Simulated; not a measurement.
Input:

Input:
```yaml
crystal:
  periodic: [false, false, false]
  atoms:
    - {symbol: O, position_ang: [-1.41870754, 0.58902210, 0.00232765]}
    - {symbol: Se, position_ang: [0.01180350, -0.30243437, 0.00972876]}
    - {symbol: O, position_ang: [1.36854264, 0.69632397, -0.04367488]}
basis:
  gaussian:
    orbitals: def2-TZVPD
hamiltonian:
  xc: {name: r2SCAN}
total_charge: -1
magnetization: {spin_polarized: true, initial_magnetization: 1}
output: {forces: true}
```

### Question
Predict the final energy.

### Answer
-2552.00157 Eh (r2SCAN/def2-TZVPD). The basis has 137 functions.
